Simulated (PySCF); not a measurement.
All of these have the formula C5H15GeN. Computed, not measured: PySCF, TDDFT PBE0/def2-SVPD, vertical, gas phase, core orbitals frozen in the response. Geometries: PBE0-D3(BJ)/def2-SVP; one conformer of each isolated species. Triplets are in the Tamm–Dancoff approximation. Relativistic effects are left out although some hold elements past zinc.

A. `CC(C)C[N](C)[GeH3]`
B. `C[NH][GeH2][C](C)(C)C`
C. `CC[CH2][GeH2][N](C)C`
D. `CCCCC[NH][GeH3]`

Lowest singlet levels (six at most, fewer where fewer were computed) with oscillator strengths:

1. 219 nm (f 0.004); 201 nm (f 0.018); 192 nm (f 0.046); 183 nm (f 0.004); 176 nm (f 0.047); 174 nm (f 0.001); T1 5.37 eV
2. 228 nm (f 0.015); 216 nm (f 0.027); 205 nm (f 0.039); 196 nm (f 0.005); 188 nm (f 0.009); 184 nm (f 0.017); T1 5.27 eV
3. 221 nm (f 0.010); 200 nm (f 0.037); 187 nm (f 0.004); 185 nm (f 0.006); 180 nm (f 0.007); 173 nm (f 0.029); T1 5.31 eV
4. 228 nm (f 0.014); 222 nm (f 0.028); 202 nm (f 0.005); 196 nm (f 0.009); 190 nm (f 0.025); 189 nm (f 0.009); T1 5.17 eV

Problem. Match each spectrum to its molecule.

Solution. 1 = B, 2 = C, 3 = D, 4 = A.
- A: S1 at 5.43 eV, HOMO→LUMO (67%), HOMO→LUMO+1 (32%); Löwdin shares by element: HOMO nitrogen 55%, carbon 17% or more, germanium 6% (atoms not listed hold the other 21%); LUMO germanium 35%, hydrogen 26% or more (atoms not listed hold the other 39%); HOMO -6.17 and LUMO 0.35 eV.
- B: S1 at 5.65 eV, HOMO→LUMO (80%), HOMO→LUMO+1 (18%); Löwdin shares by element: HOMO nitrogen 57%, carbon 12% or more, germanium 8%, hydrogen 6% or more (atoms not listed hold the other 17%); LUMO germanium 23%, carbon 18% or more, hydrogen 8% or more (atoms not listed hold the other 50%); HOMO -6.46 and LUMO 0.48 eV.
- C: S1 at 5.45 eV, HOMO→LUMO (62%), HOMO→LUMO+1 (33%); Löwdin shares by element: HOMO nitrogen 55%, carbon 18% or more, germanium 6% (atoms not listed hold the other 20%); LUMO germanium 23%, carbon 22% or more (atoms not listed hold the other 55%); HOMO -6.04 and LUMO 0.56 eV.
- D: S1 at 5.61 eV, HOMO→LUMO (93%); Löwdin shares by element: HOMO nitrogen 58%, carbon 11% or more, germanium 9%, hydrogen 6% or more (atoms not listed hold the other 17%); LUMO germanium 41%, hydrogen 16% or more, carbon 8% or more (atoms not listed hold the other 35%); HOMO -6.59 and LUMO 0.35 eV.
A and C have S1 within 0.02 eV of each other; their strongest listed levels stand at 5.59 eV (f 0.028) and 6.04 eV (f 0.039).
B and D have S1 within 0.05 eV of each other; their strongest listed levels stand at 7.04 eV (f 0.047) and 6.20 eV (f 0.037).

Cost: 4 timed runs behind this (TDDFT PBE0/def2-SVPD; inputs of 22 atoms) took 2.2 to 3.8 min of wall time each, on one thread of Arm Neoverse V1 or Intel Xeon Platinum 8259CL. The hosts were shared with other jobs, which can slow a run.
